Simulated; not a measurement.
Reactions of C₂H₅AlFN (`C[C]1(F)[NH][AlH]1`).

Computed with an electronic-structure code on PBE0-D4/def2-TZVP structures; ΔE is electronic, products minus reactants. CCSD(T)/CBS adds triple-zeta CCSD(T) − MP2 to the extrapolated MP2 energy (def2 sets, frozen cores). This one scheme is used for every species, atoms too. No spin–orbit coupling; open shells (•) take unrestricted orbitals. Spin–orbit coupling would lower the free atoms: a little for Al, C, F. One conformer a species, not always the lowest.

Q: Order these by ΔE at CCSD(T)/CBS, lowest first. (An estimate is asked.)
A. `C[C]1(F)[NH][AlH]1` + H₂ → `F[CH]1[NH][AlH]1` + CH₄
B. `C[C]1(F)[NH][AlH]1` + `BC(O)[SiH3]` → `BC([SiH3])OC` + `F[CH]1[NH][AlH]1`
C. `C[C]1(F)[NH][AlH]1` + H₂ → `C[CH]1[NH][AlH]1` + H–F
D. `C[C]1(F)[NH][AlH]1` + CH₃SH → `CS[C]1(F)[NH][AlH]1` + CH₄
E. `C[C]1(F)[NH][AlH]1` → `N/C=[CH]/[AlH][F]`
F. `C[C]1(F)[NH][AlH]1` + `O[SiH](O)[SiH3]` → `CO[SiH](O)[SiH3]` + `F[CH]1[NH][AlH]1`
G. `C[C]1(F)[NH][AlH]1` → Al• + 2 C• + F• + 5 H• + N•
H. `C[C]1(F)[NH][AlH]1` → `[CH2]` (triplet) + `F[CH]1[NH][AlH]1`

A: E (-272.1 kJ/mol), C (-58.0 kJ/mol), A (-47.0 kJ/mol), D (-8.4 kJ/mol), B (+63.7 kJ/mol), F (+75.8 kJ/mol), H (+456.1 kJ/mol), G (+3569.4 kJ/mol).

Largest T1 diagnostic: 0.018, for Al•.

Wall-clock times of runs on species here: PBE0-D4/def2-TZVP vibrational analysis (12 runs), 0.15 s to 5.2 min each. They ran on 2 to 4 threads of various AMD EPYC, Arm Neoverse and Intel Xeon processors (where recorded), plus one NVIDIA H100 GPU for one of the runs. Some shared hosts and GPUs; development build.
